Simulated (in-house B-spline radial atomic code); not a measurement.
Atomic self-consistent-field run: the thallium ion Tl⁶⁺. Method: scalar-relativistic (X2C) HSE06, spin-polarised, spherical fractional occupations, Fermi nucleus of rms radius 5.4759 fm. Calculated with a B-spline radial code for spherical atoms.

Command:
```bash
python run_scf.py task.json out
```
Settings (nuclear radius in fm, mass in u):
```
Z                81
configuration    [Xe] 4f14 5d7
hamiltonian      x2c
method           hse06
spin_polarised   True
nucleus          fermi
rms_radius       5.4759
atomic_mass      204.97443
speed_of_light   137.035999084
```

Output (hartree, bohr):
```
 radial grid: 67 intervals, B-splines of order 8, outer radius 21.6418 bohr

 iter        energy (Eh)    residual
    1      -20234.020094    7.82e-01
    2      -20238.336199    2.72e-01
    3      -20239.689039    5.84e-02
    4      -20239.746105    2.04e-02
    5      -20239.753326    6.82e-03
    6      -20239.754176    2.73e-04
    7      -20239.754176    1.86e-04
    8      -20239.754177    2.09e-05
    9      -20239.754177    1.04e-06
   10      -20239.754177    3.22e-08

 total energy                    -20239.75418
 kinetic                           23461.2646
 electron-nucleus                 -50939.2973
 Hartree                            7621.5557
 exact exchange                      -93.2968
 exchange-correlation               -289.9803

 orbital      occ     eigenvalue          <r>       <r^2>       <1/r>       r_max
 1s up      1.000     -3143.7609    0.0154578  0.00033849     111.094    0.009029
 1s down    1.000     -3143.7611    0.0154578 0.000338489     111.094    0.009029
 2s up      1.000      -563.6487    0.0678582  0.00551862     26.1658     0.05794
 2s down    1.000      -563.6330    0.0678576  0.00551853     26.1662     0.05794
 2p up      3.000      -487.6000    0.0616865  0.00467131     20.9562     0.04763
 2p down    3.000      -487.5859    0.0616856  0.00467119     20.9565     0.04763
 3s up      1.000      -137.5827     0.176906   0.0359464     9.37452       0.164
 3s down    1.000      -137.5770       0.1769   0.0359439     9.37467       0.164
 3p up      3.000      -115.4813      0.17828   0.0369778     8.00472      0.1634
 3p down    3.000      -115.4748     0.178273   0.0369744     8.00489      0.1634
 3d up      5.000       -91.4696     0.162392    0.030879     7.38302      0.1333
 3d down    5.000       -91.4567     0.162397   0.0308809     7.38267      0.1334
 4s up      1.000       -33.4718     0.391521    0.173149     3.90832      0.3695
 4s down    1.000       -33.4556     0.391576    0.173186     3.90716      0.3695
 4p up      3.000       -26.1492     0.416125    0.196931     3.39786      0.3884
 4p down    3.000       -26.1336     0.416152    0.196928     3.39695      0.3884
 4d up      5.000       -17.2451     0.439414    0.222986     3.01737      0.3958
 4d down    5.000       -17.2246     0.439411     0.22292     3.01663       0.396
 5s up      1.000        -8.0585     0.874197    0.854682     1.59156      0.8099
 5s down    1.000        -7.9492     0.870369    0.847558     1.60205       0.807
 5p up      3.000        -5.9946     0.985366     1.09003     1.35418      0.8993
 5p down    3.000        -5.8545     0.982237     1.08409     1.36141      0.8955
 4f up      7.000        -7.5026     0.466483    0.261004     2.60766      0.3585
 4f down    7.000        -7.4831     0.465194    0.259162     2.61183      0.3585
 5d up      5.000        -3.5123      1.22369     1.69943     1.05947       1.073
 5d down    2.000        -3.3188      1.23623     1.73907     1.05048       1.075
```


Caution: exact exchange at fractional occupations of open shells leaves self-interaction of up to several eV.

One-electron X2C: radii and densities carry no picture-change correction, so inner-shell <1/r> comes out high (for 1s by about 2 % at Z = 33, 5 % at 54, 10 % at 75, 30 % at 118) and <r> low.

Time and hardware: the calculation behind this took 1 s of wall time on one thread (processor not recorded).
